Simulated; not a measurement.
Question: Species: Bh I. Configuration: [Rn] 5f14 6d5 7s2. All-electron calculation, scalar-relativistic Kohn-Sham, exchange-only PBE, spin-unpolarised, spherical densities, finite nucleus; Fermi nuclear charge, rms radius 5.97 fm (estimated from 0.836 A^(1/3) + 0.57 fm). Program: a radial shooting solver on a logarithmic mesh with Libxc functionals. Some entries of the table are withheld. Estimate them.

orbital  occ.  eigenvalue (hartree)  <r> (bohr)
1s          2             -6242.423     0.01069
2s          2             -1242.733     0.04483
2p          6                   (1)     0.04412
3s          2             -328.4981      0.1165
3p          6             -253.3590      0.1247
3d         10             -203.1311      0.1146
4s          2             -91.10652      0.2489
4p          6             -66.73841         (2)
4d         10             -47.60186      0.2847
4f         14             -29.15379      0.2720
5s          2             -22.29955      0.4965
5p          6             -14.31058         (3)
5d         10              -7.51572      0.6490
6s          2              -3.54664       1.052
6p          6              -1.57287       1.332
5f         14              -1.29206      0.8307
7s          2              -0.23941       2.931
6d          5              -0.13179       2.250
7p          0                   (4)       5.595

Answer: 
(1) 2p eigenvalue (hartree): -963.2190
(2) 4p <r> (bohr): 0.2757
(3) 5p <r> (bohr): 0.5696
(4) 7p eigenvalue (hartree): -0.03040

Time and hardware: the calculation behind this took 0.2 s of wall time on one thread of Arm Neoverse V2. The host was shared with other jobs.
